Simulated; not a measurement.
The astatine anion At- inside a hard spherical wall (all orbitals vanish at R), configuration held at [Rn] and not refilled when levels cross. Method: scalar-relativistic Kohn-Sham, PBE, spin-unpolarised, spherical densities, point nucleus; computed with a radial shooting solver on a logarithmic mesh with Libxc functionals. Eigenvalues in eV, with the zero of energy where the potential of the charges vanishes at infinity; a dash marks a level that is unbound or too diffuse for the functional's potential to be trusted. A positive occupied level is held by the wall or, in an anion where self-interaction has pushed it up, behind a barrier. The pressure on the wall is -dE/dV.

R (bohr),E (hartree),kinetic (hartree),e(5p),e(5d),e(6s),e(6p),"e(7s, empty)","e(6d, empty)",pressure (GPa)
20,-22868.0447,26144.330,-109.42,-32.222,-12.195,-0.042,2.295,2.909,< 0.0001
15,-22868.0447,26144.330,-109.41,-32.214,-12.188,-0.036,2.827,3.992,0.000289
8,-22868.0332,26144.401,-108.79,-31.595,-11.630,0.468,5.861,8.095,0.394
7,-22868.0145,26144.504,-108.17,-30.985,-11.103,0.964,7.637,9.620,1.44
5,-22867.7816,26145.622,-104.13,-27.040,-7.862,4.419,18.335,16.855,29.2
4,-22867.1133,26148.501,-97.922,-21.110,-2.866,10.574,36.455,27.610,184
3,-22863.9365,26161.040,-82.507,-6.782,12.077,30.304,90.721,58.767,1760
2,-22839.7167,26248.330,-30.602,44.697,92.239,132.32,321.63,193.50,37800

Run times: 8 timed runs behind this took 0.17 to 0.19 s of wall time each (median 0.18 s), on one thread (processor not recorded).
